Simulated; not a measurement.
Kinetic energies: the exact non-interacting value of the Kohn-Sham orbitals and orbital-free approximations, in hartree. Species: Mn2+ [Ar] 3d5; Zn+ [Ar] 3d10 4s1; Ag [Kr] 4d10 5s1. Method: non-relativistic Kohn-Sham, exchange-only LDA, spin-polarised, spherical densities, point nucleus; computed with a radial shooting solver on a logarithmic mesh with Libxc functionals. Every spin shell is full or empty, so the densities are truly spherical. Functionals are evaluated on that one density, not self-consistently.

| functional | Mn2+ | Zn+ | Ag |
|---|---|---|---|
| exact | 1145.78 | 1773.60 | 5190.58 |
| Thomas-Fermi | 1069.8 | 1660.7 | 4910.7 |
| von Weizsacker | 603.78 | 874.45 | 2199.1 |
| TF + vW | 1673.6 | 2535.1 | 7109.9 |
| TF + vW/9 | 1136.9 | 1757.9 | 5155.1 |
| TF + vW/5 | 1190.5 | 1835.6 | 5350.6 |
| LC94 | 1145.4 | 1771.4 | 5194.0 |
| APBEK | 1146.6 | 1773.0 | 5197.0 |
| revAPBEK | 1149.7 | 1777.2 | 5206.5 |
| Perdew 92 | 1137.0 | 1758.0 | 5155.6 |
| Thakkar | 1141.2 | 1763.5 | 5161.9 |
| Pearson | 1130.4 | 1750.4 | 5141.9 |
| LKT | 1437.1 | 2186.7 | 6208.7 |
| PG1 | 1378.1 | 2100.7 | 5991.0 |
| Ernzerhof | 1142.1 | 1764.7 | 5170.0 |

Time and hardware: 3 timed runs behind this took 0.16 to 0.24 s of wall time each, on one thread (processor not recorded).
